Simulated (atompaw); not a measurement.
**Scattering properties, PAW (atompaw) potential for Nb (Z = 41)**

niobium (Nb), PAW, made with atompaw 4.2.0.5 (PBE, scalar-relativistic). Core [Kr], reference 4d4 5s0.5 5p0.5. Waves: 5s (bound): rc 3.00 bohr; 5s channel at 0.05 Ry: rc 3.00 bohr; 5p (bound): rc 3.00 bohr; 5p channel at 4.2 Ry: rc 3.00 bohr; 4d (bound): rc 3.00 bohr; 4d channel at 5 Ry: rc 2.50 bohr. Local part: ultrasoft scheme with l = 3 at 0 Ry, radius 2.50 bohr. Core correction: smooth core density matched at 2.12 bohr. Augmentation charge: sinc compensation charge, radius 2.90 bohr; PAW radius 3.00 bohr; waves and projectors: custom polynom2 7 10 vanderbiltortho.

The phase is arctan(r·u′/u) with u = r·R(r), unwrapped; energies in Ry, scanned from -2 to 5 Ry. A pole is an energy at which the radial function vanishes at the test radius. The pseudo phase is shifted by a multiple of π to meet the all-electron one at the reference energy, and phase errors are pseudo minus all-electron; the curves can meet again beyond the range given. Levels narrower than the energy grid can be missing from the lists of poles.

**Question.** For each channel, where are the poles, and over which energies does the pseudopotential scatter like the atom?

**Answer.**

```json
{"channel": "s", "radius (bohr)": "3.02", "reference energy (Ry)": "-0.32", "poles, all-electron": "1.50", "poles, pseudo": "1.51", "unbroken range about the reference energy with phases within 0.05 rad": "below 3.8", "phase error 1 Ry above the reference energy (rad)": "+0.001"}
{"channel": "p", "radius (bohr)": "3.02", "reference energy (Ry)": "-0.11", "poles, all-electron": "2.48", "poles, pseudo": "2.39, 4.69", "unbroken range about the reference energy with phases within 0.05 rad": "below 4.6", "phase error 1 Ry above the reference energy (rad)": "-0.024"}
{"channel": "d", "radius (bohr)": "3.02", "reference energy (Ry)": "-0.27", "poles, all-electron": "0.07, 4.36", "poles, pseudo": "0.28, 4.50", "unbroken range about the reference energy with phases within 0.05 rad": "-0.3 to -0.1", "phase error 1 Ry above the reference energy (rad)": "+0.188"}
```

Phases in the p channel:

```csv
E (Ry),all-electron,pseudo
-2.00,1.350,1.324
-1.52,1.298,1.285
-1.04,1.230,1.222
-0.56,1.107,1.104
-0.08,0.802,0.802
0.40,-0.192,-0.214
0.88,-1.092,-1.116
1.36,-1.365,-1.382
1.84,-1.483,-1.496
2.32,-1.552,-1.563
2.80,-1.604,-1.612
3.28,-1.650,-1.656
3.76,-1.701,-1.704
4.24,-1.769,-1.769
4.72,-1.887,-4.861
```

Time and hardware: the atompaw run behind this took 12 s on one thread (processor not recorded).
